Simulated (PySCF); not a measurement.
**Checking a proposed structure**

A compound C$_{8}$H$_{11}$FSi gives the data below (simulated from a calculation) and was assigned the structure `CC#C[C@@H](C)[Si@H](F)C#CC`.

13C{1H} NMR (computed): δ 113.1 (C), 101.2 (CH), 88.1 (C), 82.0 (C), 22.5 (CH), 18.1 (CH3), 17.6 (CH3), 5.7 (CH3).

1H NMR (600 MHz, computed): δ 2.11 (s, 3H), 1.89 (s, 1H), 1.25 (m, 1H), 1.19 (m, 3H), 1.06 (d, 3H).

- GFN2-xTB structure
- NMR shieldings at PBE0/pcSseg-1/GIAO
- program: PySCF
- fast rotation and ring inversion assumed for equivalent nuclei, one conformer, no relativistic terms, isolated molecule

Shifts are taken against calculated references (same method and geometry level): TMS for 1H, 13C.

Problem. Compare with the shifts computed for the proposed structure, pairing carbons in order of shift.

Solution. Numbering as in the mapped SMILES `[CH3:1][C:2]#[C:3][C@@H:4]([CH3:5])[Si@H:6]([F:7])[C:8]#[C:9][CH3:10]`; H(Xn) means a hydrogen on atom n.

| atom | computed for proposal | given list | difference |
| --- | --- | --- | --- |
| C9 | 113.0 | 113.1 | -0.1 |
| C3 | 84.6 | 101.2 | -16.6 |
| C8 | 84.2 | 88.1 | -3.9 |
| C2 | 83.6 | 82.0 | +1.6 |
| C5 | 18.0 | 22.5 | -4.5 |
| C4 | 17.7 | 18.1 | -0.4 |
| C10 | 5.7 | 17.6 | -11.9 |
| C1 | 4.9 | 5.7 | -0.8 |

The rms difference is 7.5 ppm and the largest -16.6 ppm at C3 (alkyne carbon). The carbon types in order of shift don't match either: C, C, C, C, CH3, CH, CH3, CH3 for the proposal against C, CH, C, C, CH, CH3, CH3, CH3 in the data. The proposal doesn't fit.

Problem. Which isomer fits?

Solution. `C#C[Si@](F)(C#CC)C(C)C`.

Carbon types of the structure: 3 × C, 2 × CH, 3 × CH3, which accounts for all hydrogens. δC 113.1, 88.1, 82.0: alkyne carbon. δC 101.2: terminal alkyne carbon; sp carbons lie upfield of alkene carbons because the cylindrical π system leaves one tensor component strongly shielded. δC 18.1, 17.6: methyl carbon; saturated and bonded to C and H only. δH 1.89: hydrogen on a terminal alkyne carbon; it lies on the axis of the triple bond, in its shielding cone.

Other isomers checked: C#C[Si@@H]1C[C@@H](C2CC2)[C@@H]1F (rms 11.2 ppm).

The data come from this structure; uniqueness wasn't tested.

Splittings by 19F in the carbon and heteronuclear signals aren't shown, as no couplings were computed. Shifts are as computed. Against solution values, carbons near 30 ppm lie about +3 ppm off and those near 130 ppm about +5 ppm. Of 1309 compounds with measured shifts, 239 miss one by over three times the rms of a fit or turn the order of signals round; such compounds aren't used in these exercises. Multiplicities follow the n + 1 count of equivalent neighbours, as no J values were calculated; m marks all less simple cases, F and P coupling included.

Time and hardware: 3 timed runs behind this (PBE0/pcSseg-1 NMR shielding; inputs of 21 atoms) took 40 s to 1.9 min of wall time each, on one thread of Arm Neoverse N1 or Arm Neoverse V2. The hosts were shared with other jobs.
